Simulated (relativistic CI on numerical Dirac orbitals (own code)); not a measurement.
Level scheme of Ts LXV

Computed by Dirac-Coulomb-Breit CI, orbitals from a KLI potential per configuration, model QED (radiative potential, 1s self-energy scaled to tabulated hydrogen-like ionisation energies up to Z = 110 and extrapolated), unscaled Slater integrals (own radial code, finite nucleus).

Configurations in the expansion (outside the closed core [Ar] 3d10): 4s²4p⁶4d¹⁰4f⁷, 4s²4p⁶4d⁹4f⁸, 4s²4p⁶4d¹⁰4f⁶5s, 4s²4p⁵4d¹⁰4f⁸, 4s²4p⁶4d¹⁰4f⁵5s², 4s²4p⁶4d¹⁰4f⁶5p, 4s4p⁶4d¹⁰4f⁸, 4s²4p⁶4d¹⁰4f⁶6s, 4p⁶4d¹⁰4f⁹, 4p⁶4d¹⁰4f⁷5s². Levels of other configurations are missing.

The lowest level is 4s²4p⁶4d¹⁰4f⁷ ⁴D°7/2, with 20 % of that term; Hund's rules for 4s²4p⁶4d¹⁰4f⁷ give ⁸S° with J = 7/2, of which the calculation keeps J, while another term leads.

| No. | Configuration | Term | J | E (eV) | % | Next component (%) |
| --- | --- | --- | --- | --- | --- | --- |
| 1 | 4s²4p⁶4d¹⁰4f⁷ | ⁴D° | 7/2 | 0.000 | 20 | 18 ²F° |
| 2 | 4s²4p⁶4d¹⁰4f⁷ | ⁶P° | 7/2 | 43.297 | 25 | 20 ⁴H° |
| 3 | 4s²4p⁶4d¹⁰4f⁷ | ⁴H° | 9/2 | 51.203 | 23 | 20 ⁴G° |
| 4 | 4s²4p⁶4d¹⁰4f⁷ | ⁴F° | 5/2 | 51.670 | 22 | 19 ⁴D° |
| 5 | 4s²4p⁶4d¹⁰4f⁷ | ²L° | 17/2 | 52.821 | 28 | 27 ⁴K° |
| 6 | 4s²4p⁶4d¹⁰4f⁷ | ²H° | 11/2 | 56.766 | 23 | 17 ²I° |
| 7 | 4s²4p⁶4d¹⁰4f⁷ | ²F° | 7/2 | 57.371 | 20 | 18 ⁴D° |
| 8 | 4s²4p⁶4d¹⁰4f⁷ | ²I° | 13/2 | 57.509 | 25 | 19 ⁴H° |
| 9 | 4s²4p⁶4d¹⁰4f⁷ | ²G° | 9/2 | 60.014 | 20 | 17 ²H° |
| 10 | 4s²4p⁶4d¹⁰4f⁷ | ⁴S° | 3/2 | 60.618 | 19 | 18 ²P° |
| 11 | 4s²4p⁶4d¹⁰4f⁷ | ⁴I° | 15/2 | 61.623 | 22 | 21 ²K° |
| 12 | 4s²4p⁶4d¹⁰4f⁷ | ⁴H° | 11/2 | 65.221 | 19 | 18 ²H° |
| 13 | 4s²4p⁶4d¹⁰4f⁷ | ⁴D° | 5/2 | 66.456 | 20 | 17 ²F° |
| 14 | 4s²4p⁶4d¹⁰4f⁷ | ²I° | 13/2 | 67.595 | 21 | 19 ⁴H° |
| 15 | 4s²4p⁶4d¹⁰4f⁷ | ²G° | 7/2 | 69.531 | 22 | 19 ⁴G° |
| 16 | 4s²4p⁶4d¹⁰4f⁷ | ⁴D° | 3/2 | 72.322 | 28 | 23 ²D° |
| 17 | 4s²4p⁶4d¹⁰4f⁷ | ²H° | 9/2 | 75.147 | 25 | 24 ²G° |
| 18 | 4s²4p⁶4d¹⁰4f⁷ | ⁴D° | 1/2 | 75.341 | 58 | 26 ²P° |
| 19 | 4s²4p⁶4d¹⁰4f⁷ | ²F° | 5/2 | 86.508 | 37 | 26 ⁴G° |
| 20 | 4s²4p⁶4d¹⁰4f⁷ | ⁸S° | 7/2 | 91.563 | 31 | 15 ²F° |
| 21 | 4s²4p⁶4d¹⁰4f⁷ | ⁶D° | 9/2 | 98.438 | 25 | 23 ⁶I° |
| 22 | 4s²4p⁶4d¹⁰4f⁷ | ⁶I° | 17/2 | 99.732 | 31 | 23 ⁴N° |
| 23 | 4s²4p⁶4d¹⁰4f⁷ | ⁶P° | 5/2 | 101.349 | 32 | 18 ⁴G° |
| 24 | 4s²4p⁶4d¹⁰4f⁷ | ⁶I° | 11/2 | 101.643 | 33 | 19 ⁴H° |
| 25 | 4s²4p⁶4d¹⁰4f⁷ | ⁶I° | 15/2 | 102.824 | 30 | 27 ⁴K° |
| 26 | 4s²4p⁶4d¹⁰4f⁷ | ⁶D° | 7/2 | 103.629 | 23 | 15 ⁶I° |
| 27 | 4s²4p⁶4d¹⁰4f⁷ | ⁶I° | 13/2 | 103.763 | 33 | 15 ⁴H° |
| 28 | 4s²4p⁶4d¹⁰4f⁷ | ²O° | 23/2 | 104.113 | 46 | 30 ⁴N° |
| 29 | 4s²4p⁶4d¹⁰4f⁷ | ²M° | 19/2 | 104.694 | 31 | 29 ⁴N° |
| 30 | 4s²4p⁶4d¹⁰4f⁷ | ⁴F° | 3/2 | 105.751 | 17 | 17 ⁶F° |
| 31 | 4s²4p⁶4d¹⁰4f⁷ | ⁴H° | 13/2 | 107.271 | 31 | 22 ⁴L° |
| 32 | 4s²4p⁶4d¹⁰4f⁷ | ⁴G° | 11/2 | 107.882 | 22 | 22 ⁴K° |
| 33 | 4s²4p⁶4d¹⁰4f⁷ | ²N° | 21/2 | 108.182 | 31 | 24 ⁴N° |
| 34 | 4s²4p⁶4d¹⁰4f⁷ | ⁶G° | 7/2 | 108.252 | 28 | 15 ⁴D° |
| 35 | 4s²4p⁶4d¹⁰4f⁷ | ⁴G° | 9/2 | 108.264 | 25 | 20 ⁴H° |
| 36 | 4s²4p⁶4d¹⁰4f⁷ | ⁶D° | 1/2 | 108.508 | 39 | 23 ⁴P° |
| 37 | 4s²4p⁶4d¹⁰4f⁷ | ⁶P° | 3/2 | 109.829 | 32 | 20 ²D° |
| 38 | 4s²4p⁶4d¹⁰4f⁷ | ⁴L° | 15/2 | 109.889 | 25 | 18 ²K° |
| 39 | 4s²4p⁶4d¹⁰4f⁷ | ⁴H° | 11/2 | 110.075 | 33 | 23 ⁴I° |
| 40 | 4s²4p⁶4d¹⁰4f⁷ | ²F° | 5/2 | 110.436 | 20 | 20 ⁴D° |
| 41 | 4s²4p⁶4d¹⁰4f⁷ | ²G° | 9/2 | 111.913 | 17 | 15 ⁶G° |
| 42 | 4s²4p⁶4d¹⁰4f⁷ | ⁴K° | 15/2 | 112.321 | 28 | 21 ⁴I° |
| 43 | 4s²4p⁶4d¹⁰4f⁷ | ⁶G° | 11/2 | 112.364 | 21 | 21 ⁴K° |
| 44 | 4s²4p⁶4d¹⁰4f⁷ | ⁴G° | 7/2 | 112.582 | 34 | 18 ²G° |
| 45 | 4s²4p⁶4d¹⁰4f⁷ | ²I° | 13/2 | 112.881 | 18 | 14 ⁴H° |

Energies count from the lowest computed level; ° marks odd parity.

The mean weight of the leading LS term, summed over parents, in these 45 levels is 27 %, and that of the leading jj configuration (from the same eigenvectors) 96 %, so jj coupling describes them better and the LS labels are nominal.

At this charge energies of transitions that change n are usually good to better than 1 %, and those within a shell (Δn = 0) to a few per cent.

LS names give the leading component of a level, which can be under half, so a name can repeat, a term be missing and a line seem to break the LS rules.

The run behind this took 12 s (wall time) on one thread (processor not recorded).
